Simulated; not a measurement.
Reactions of F2GeH4SSi, SMILES `F[Si](F)(S)[GeH3]`.

Computed with an electronic-structure code on PBE0-D4/def2-TZVP structures; ΔE is electronic, products minus reactants. CCSD(T)/CBS is the MP2 limit (def2-TZVPP, def2-QZVPP) plus CCSD(T) − MP2 in def2-TZVPP, frozen cores. This one scheme is used for every species. Functionals use def2-TZVPP. B3LYP here is the variant with VWN-RPA as its local correlation; programs differ in this. For Ge outer-core shells are correlated without core-valence functions, which leaves a few kJ/mol of doubt a bond. Scalar relativity is left out up to krypton. One conformer a species, not always the lowest.

```
                                                                reaction  CCSD(T)/CBS(def2) (kcal/mol)
                      `F[Si](F)(S)[GeH3]` + H₂ → `F[SiH](S)[GeH3]` + H–F                          29.7
                            `F[Si](F)(S)[GeH3]` → `[F][GeH3]` + `F[Si]S`                          61.0
`F[Si](F)(S)[GeH3]` + `O[SiH](O)O` → `O[SiH](O)[O][GeH3]` + `F[SiH](F)S`                          -6.4
                           `F[Si](F)(S)[GeH3]` → `F[Si]F` + `[SH][GeH3]`                             ?
                  `F[Si](F)(S)[GeH3]` + HCl → `F[Si](F)(Cl)[GeH3]` + H₂S                         -10.0
                `F[Si](F)(S)[GeH3]` + NH₃ → `[NH2][GeH3]` + `F[SiH](F)S`                             ?
                      `F[Si](F)(S)[GeH3]` + HCl → `F[Si](F)(S)Cl` + GeH₄                         -21.0
                   `F[Si](F)(S)[GeH3]` + CH₄ → `C[Si](F)(F)[GeH3]` + H₂S                             ?
                       `F[Si](F)(S)[GeH3]` + H–F → `F[Si](F)(F)S` + GeH₄                         -33.3
                   `F[Si](F)(S)[GeH3]` + H–F → `F[Si](F)(F)[GeH3]` + H₂S                         -21.8
```

**Question.** Fill in the missing values. (Best estimate.)

**Answer.** The calculation gave: `F[Si](F)(S)[GeH3]` → `F[Si]F` + `[SH][GeH3]`: +41.2 kcal/mol; `F[Si](F)(S)[GeH3]` + NH₃ → `[NH2][GeH3]` + `F[SiH](F)S`: +3.5 kcal/mol; `F[Si](F)(S)[GeH3]` + CH₄ → `C[Si](F)(F)[GeH3]` + H₂S: +14.0 kcal/mol.

Largest T1 diagnostic: 0.015, for `F[Si]S`.

Wall times of runs on species here (2 to 11 atoms): PBE0-D4/def2-TZVPP single point (22 runs), 0.05 to 6 s each on 2 to 4 threads; PBE0-D4/def2-TZVP relaxation (22 runs), 0.15 to 57 s each on 2 to 4 threads, plus one NVIDIA H100 GPU for 2 of the runs; CCSD(T)/def2-TZVPP single point (22 runs), 0.1 s to 4.1 min each on 2 to 4 threads, plus one NVIDIA H100 GPU for 2 of the runs; PBE0-D4/def2-TZVP vibrational analysis (19 runs), 0.15 s to 2.3 min each on 2 to 4 threads. They ran on various AMD EPYC and Arm Neoverse processors (where recorded). Some hosts and some GPUs were shared, so the times are rough. The program was a development build.
